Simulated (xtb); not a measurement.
C4H12Al2Cl2, singlet, geometry from GFN2-xTB (such geometries of metal compounds can be far from the true shape); GFN1-xTB (xtb 6.7.1).

The xtb input:
```
$ xtb mol.xyz --gfn 1 --acc 0.1 --json

# file mol.xyz
20

Al     1.59855021    -0.03057342     0.00463973
Al    -1.61336897     0.00155528     0.00472869
Cl     0.00730989     1.52778200    -0.00386661
C      2.38994334    -0.03138009     1.82767589
H      3.01198163    -0.91511633     2.00075804
H      1.65590790    -0.00931276     2.64193694
H      3.04860191     0.82815613     1.98619874
C      2.39136942    -0.04096536    -1.81766362
H      3.03769748    -0.90968650    -1.97628823
H      3.02606840     0.83393915    -1.98983279
H      1.65737695    -0.05205210    -2.63217812
Cl    -0.02252944    -1.55679699     0.01129102
C     -2.40511627     0.01706090     1.82747850
H     -3.05291727    -0.84874171     1.99646093
H     -3.03850518     0.89483573     1.98887797
H     -1.67145784     0.01452920     2.64233703
C     -2.41044237    -0.00295990    -1.81567932
H     -3.06130128    -0.86906598    -1.97091707
H     -1.68028514    -0.01779180    -2.63347751
H     -3.04222996     0.87439109    -1.98547169
```

Task: Predict the main parts of the log of this xtb run.

Result: 
```
   ID    Z sym.   atoms
    1   13 Al     1, 2
    2   17 Cl     3, 12
    3    6 C      4, 8, 13, 17
    4    1 H      5-7, 9-11, 14-16, 18-20

           -------------------------------------------------
          |                Calculation Setup                |
           -------------------------------------------------

molecular fragmentation (1/2 indicates fragments):
11111111111111112222
# atoms in fragment 1/2:    16     4
 fragment masses (1/2) :      169.97       15.03
CMA distance (Bohr)    :   6.356
constraining FC (au)   :  0.0500

           -------------------------------------------------
          |                 G F N 1 - x T B                 |
           -------------------------------------------------

          ...................................................
          :                      SETUP                      :
          :.................................................:
          :  # basis functions                  80          :
          :  # atomic orbitals                  76          :
          :  # shells                           44          :
          :  # electrons                        48          :
          :  # halogen bonds                     0          :
          :  max. iterations                   250          :
          :  Hamiltonian                  GFN1-xTB          :
          :  restarted?                      false          :
          :  GBSA solvation                  false          :
          :  PC potential                    false          :
          :  electronic temp.          300.0000000     K    :
          :  accuracy                    0.1000000          :
          :  -> integral cutoff          0.3500000E+02      :
          :  -> integral neglect         0.1000000E-08      :
          :  -> SCF convergence          0.1000000E-06 Eh   :
          :  -> wf. convergence          0.2000000E-05 e    :
          :  Broyden damping             0.4000000          :
          :  net charge                          0          :
          :  unpaired electrons                  0          :
          ...................................................

 iter      E             dE          RMSdq      gap      omega  full diag
   1    -26.3857996 -0.263858E+02  0.729E+00    5.32       0.0  T
   2    -26.3901201 -0.432057E-02  0.441E+00    5.32       1.0  T
   3    -26.3908896 -0.769460E-03  0.282E-01    5.33       1.0  T
[...]
         :: total energy             -26.169008418511 Eh    ::
[...]
    18H     0.04730  0.10075   0.953  0.000  0.000
    19H     0.04979  0.10285   0.950  0.000  0.000
    20H     0.04730  0.10073   0.953  0.000  0.000

Wiberg/Mayer (AO) data.
largest (>0.10) Wiberg bond orders for each atom

 ---------------------------------------------------------------------------
     #   Z sym  total        # sym  WBO       # sym  WBO       # sym  WBO
 ---------------------------------------------------------------------------
     1  13 Al   3.483 --     8 C    0.919     4 C    0.919    12 Cl   0.643
                             3 Cl   0.642
     2  13 Al   3.484 --    17 C    0.920    13 C    0.919     3 Cl   0.643
                            12 Cl   0.642
     3  17 Cl   1.427 --     2 Al   0.643     1 Al   0.642
     4   6 C    3.928 --     7 H    0.937     5 H    0.937     6 H    0.937
                             1 Al   0.919     8 C    0.136
     5   1 H    0.997 --     4 C    0.937
     6   1 H    0.996 --     4 C    0.937
     7   1 H    0.997 --     4 C    0.937
     8   6 C    3.928 --     9 H    0.937    10 H    0.937    11 H    0.937
                             1 Al   0.919     4 C    0.136
     9   1 H    0.997 --     8 C    0.937
    10   1 H    0.997 --     8 C    0.937
    11   1 H    0.996 --     8 C    0.937
    12  17 Cl   1.427 --     1 Al   0.643     2 Al   0.642
    13   6 C    3.928 --    15 H    0.937    14 H    0.937    16 H    0.937
                             2 Al   0.919    17 C    0.136
    14   1 H    0.997 --    13 C    0.937
    15   1 H    0.997 --    13 C    0.937
    16   1 H    0.996 --    13 C    0.937
    17   6 C    3.928 --    20 H    0.937    18 H    0.937    19 H    0.937
                             2 Al   0.920    13 C    0.136
    18   1 H    0.997 --    17 C    0.937
    19   1 H    0.996 --    17 C    0.937
    20   1 H    0.997 --    17 C    0.937
 ---------------------------------------------------------------------------

Topologies differ in total number of bonds
Writing topology from bond orders to xtbtopo.mol

 dipole moment from electron density (au)
     X       Y       Z
   0.0018  -0.0005   0.0002  total (Debye):    0.005

           -------------------------------------------------
          | TOTAL ENERGY              -26.169008418511 Eh   |
          | GRADIENT NORM               0.037963474492 Eh/α |
          | HOMO-LUMO GAP               5.324816811522 eV   |
           -------------------------------------------------

normal termination of xtb
```
